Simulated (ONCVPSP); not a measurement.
**PBE ONCV dataset for selenium, scalar-relativistic all-electron reference.**

ONCVPSP 4.0.1 was run on this input:

```
# ATOM AND REFERENCE CONFIGURATION
# atsym  z   nc   nv     iexc    psfile
  Se 34.00    5    3        4      upf
#
#   n    l    f
    1    0    2.00
    2    0    2.00
    2    1    6.00
    3    0    2.00
    3    1    6.00
    3    2   10.00
    4    0    2.00
    4    1    2.00
#
# PSEUDOPOTENTIAL AND OPTIMIZATION
# lmax
    2
#
#   l,   rc,      ep,       ncon, nbas, qcut
    0    1.15    0.00    4    8    5.00
    1    1.60    0.00    4    8    4.40
    2    1.10    0.00    4    8   11.60
#
# LOCAL POTENTIAL
# lloc, lpopt,  rc(5),   dvloc0
    4    4    1.10    3.00
#
# VANDERBILT-KLEINMAN-BYLANDER PROJECTORs
# l, nproj, debl
    0    1    2.20
    1    1    1.40
    2    2    3.30
#
# MODEL CORE CHARGE
# icmod, fcfact, rcfact
    3    2.25    1.60
#
# LOG DERIVATIVE ANALYSIS
# epsh1, epsh2, depsh
   -4.00    5.00    0.02
#
# OUTPUT GRID
# rlmax, drl
    6.00    0.01
#
# TEST CONFIGURATIONS
# ncnf
    4
# nvcnf
#   n    l    f
    3
    3    2   10.00
    4    0    2.00
    4    1    4.00
#
    3
    3    2   10.00
    4    0    2.00
    4    1    3.00
#
    3
    3    2   10.00
    4    0    2.00
    4    1    1.00
#
    3
    3    2   10.00
    4    0    0.00
    4    1    6.00
#
```

Command:

```bash
oncvpsp.x < Se.dat > Se.out
```

Output (shortened: citation, most of the input echo, consistency checks and plot data are left out):

```
ONCVPSP  (Optimized Norm-Conservinng Vanderbilt PSeudopotential)
scalar-relativistic version 4.0.1

#   n    l    f        energy (Ha)
    1    0    2.00    -4.6040627E+02
    2    0    2.00    -5.9905002E+01
    2    1    6.00    -5.2792057E+01
    3    0    2.00    -8.6824915E+00
    3    1    6.00    -6.4577108E+00
    3    2   10.00    -2.7861671E+00
    4    0    2.00    -1.3830741E+00
    4    1    2.00    -9.3578866E-01

Reference configufation results
  iterations    22
  all-electron total energy (Ha)   -2.42881713D+03

Begin loop to  construct optimized pseudo wave functions
and semi-local pseudopoentials for all angular momenta

Calculating optimized projector #   1

 for l=   0

    Fraction of norm inside rc  0.158588
    Optimizing pswf for qcut=   5.01 a_B^-1,  ecut=  12.55 Ha

optimize: ERROR ps0norm > uunorm, code will stop
```

The run stopped because the continuity conditions at rc already need more norm inside rc than the all-electron wave has, so norm conservation cannot be met.

The run took about 0.2 s on one core of a shared server CPU.
